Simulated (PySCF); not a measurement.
Screening by computed properties: pick the candidate that meets the target.

All species are isolated and taken at one optimised geometry, non-relativistic unless stated. Electronic properties by PySCF.

The conformers computed, where there is a choice (atom-mapped SMILES and torsion angles):
- `[CH2:1]=[CH:2]/[C:3]([CH2:4][CH3:5])=[C:6](/[CH3:7])[S:8][CH3:9]`: C1–C2–C3–C4 -2°, C2–C3–C4–C5 -88°, C3–C6–S8–C9 143°
- `[CH2:1]=[C:2]([O:3][CH:4]([CH3:5])[CH3:6])[O:7][CH:8]([F:9])[F:10]`: C1–C2–O3–C4 -4°, C2–O3–C4–C5 82°, C1–C2–O7–C8 -179°, C2–O7–C8–F9 165°
- `[CH3:1][CH:2]([CH3:3])[P@@H:4](=[O:5])[c:6]1[cH:7][cH:8][cH:9][s:10]1`: C1–C2–P4–O5 59°, C2–P4–C6–C7 -112°
- `[SiH3:1][c:2]1[cH:3][c:4]([CH:5]2[CH2:6][CH2:7][CH2:8]2)[cH:9][o:10]1`: C3–C4–C5–C6 51°
- `[CH3:1][CH2:2][CH2:3][C@@H:4]1[O:5][C@H:6]1[O:7][CH:8]([F:9])[F:10]`: C1–C2–C3–C4 -64°, C2–C3–C4–O5 165°, O5–C6–O7–C8 -65°, C6–O7–C8–F9 167°

**Question.** Wanted: dipole moment between 3.4 D and 4 D (PBE0/pcSseg-1) and HOMO energy below -6.6 eV (PBE0/pcSseg-1), at GFN2-xTB geometries. Which candidate meets both?
A. `[SiH3]C1=CC(C2CCC2)=CO1`
B. `CC(C)[P@@H](=O)c1cccs1`
C. `C=C/C(CC)=C(/C)SC`
D. `CC(C)OC(OC(F)F)=C`
E. `CCC[C@@H]1O[C@H]1OC(F)F`

**Answer.** B. Computed values:
```csv
species,dipole moment,HOMO energy
[SiH3]C1=CC(C2CCC2)=CO1,1.20 D,-6.51 eV
C=C/C(CC)=C(/C)SC,2.08 D,-5.81 eV
CCC[C@@H]1O[C@H]1OC(F)F,3.05 D,-8.56 eV
CC(C)[P@@H](=O)c1cccs1,3.75 D,-7.30 eV
CC(C)OC(OC(F)F)=C,4.20 D,-6.79 eV
```

Time and hardware: 5 timed runs behind this (PBE0/pcSseg-1 NMR shielding; inputs of 20 to 23 atoms) took 43 s to 1.9 min of wall time each (median 54 s), on one thread of various Arm Neoverse processors (where recorded). Some hosts were shared, so the times are rough.
